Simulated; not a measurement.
The input (input.yaml):

```yaml
crystal:
  periodic: [false, false, false]
  atoms:
    - { symbol: Ga, position_ang: [0.0, 0.0, 0.0] }
    - { symbol: O, position_ang: [0.0, 0.0, 2.14] }
    - { symbol: H, position_ang: [-0.9095, -0.2814, 2.4771] }
    - { symbol: H, position_ang: [1.3596, 0.0, -0.785] }
    - { symbol: H, position_ang: [-1.3596, 0.0, -0.785] }
    - { symbol: O, position_ang: [0.0937, 1.9812, 0.659] }
    - { symbol: Si, position_ang: [0.6912, 2.4735, 2.15] }
    - { symbol: H, position_ang: [1.0861, 1.3026, 2.9275] }
    - { symbol: H, position_ang: [1.8511, 3.3371, 1.9491] }
    - { symbol: H, position_ang: [-0.3435, 3.2093, 2.8709] }
    - { symbol: H, position_ang: [0.0591, 1.2505, 1.7667] }
basis:
  gaussian: { orbitals: def2-SVP }
hamiltonian:
  xc: r2scan
relax:
  f_tol: 0.15
  max_steps: 25
  restrain:
    - { distance: [0, 5], at: 2.99, k: 30.0 }
    - { distance: [10, 1], at: 2.21, k: 30.0 }
    - { distance: [0, 1], at: 1.79, k: 30.0 }
    - { distance: [10, 5], at: 1.01, k: 30.0 }
output:
  orbitals: {}
```

Run as:

```bash
$ dft run input.yaml --threads 4 --pin off --max-ram 5120MiB --backend cpu --events-out ev --progress --plain --runs-dir out
```

Hardware: 4 threads of Arm Neoverse V1, on a shared host.

Question: Roughly how long does this run take, and how much memory?

Answer: 35 s, with a peak of 0.19 GiB, for 14 ionic steps.
